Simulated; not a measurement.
`O[SiH2][SiH2]F` + `C=C[SiH](O)O` → `C=C[SiH](O)O[SiH2]O` + `F[SiH3]`  (cleavage of the Si–Si bond)

Gas-phase electronic energies from the program, PBE0-D4/def2-TZVP geometries. CCSD(T)/CBS adds triple-zeta CCSD(T) − MP2 to the extrapolated MP2 energy (def2 sets, frozen cores). This one scheme is used for every species. DFT in def2-TZVPP. Each species was taken in one conformer, which may not be the lowest.

| species | ωB97X-V energy (Eh) |
| --- | --- |
| `O[SiH2][SiH2]F` | -757.10246 |
| `C=C[SiH](O)O` | -519.83607 |
| `C=C[SiH](O)O[SiH2]O` | -885.83088 |
| `F[SiH3]` | -391.16227 |

(1) Work out ΔE.

Largest T1 diagnostic among the species: 0.012.

Answers

(1) ΔE = (-885.83088) + (-391.16227) − (-757.10246) − (-519.83607) = -0.05462 Eh = -34.3 kcal/mol. CCSD(T)/CBS gives -35.4 kcal/mol.

The D4 term adds −1.8 kcal/mol with B3LYP and −1.1 kcal/mol with PBE0; it sums over pairs of atoms, weighted by their polarisabilities, and B3LYP, whose exchange is more repulsive, gets the larger term. From PBE to PBE0 (25 % exact exchange), in def2-TZVPP and without D4, ΔE moves by −2.4 kcal/mol. In def2-TZVPP, CCSD(T) changes the Hartree–Fock value by +3.6 kcal/mol (the triples alone add +0.4 kcal/mol) and MP2 changes it by +1.8 kcal/mol.

B3LYP here is the variant with VWN-RPA as its local correlation; programs differ in this.

Wall times of runs on species here (5 to 15 atoms): PBE0-D4/def2-TZVPP single point (4 runs), 0.55 to 6.5 s each on 2 to 4 threads, plus one NVIDIA H100 GPU for one of the runs; PBE0-D4/def2-TZVP vibrational analysis (2 runs), 7.5 s to 2.1 min each on 2 to 4 threads. They ran on AMD EPYC 7R13 or Arm Neoverse V2 (where recorded). Some hosts and some GPUs were shared, so the times are rough. The program was a development build.
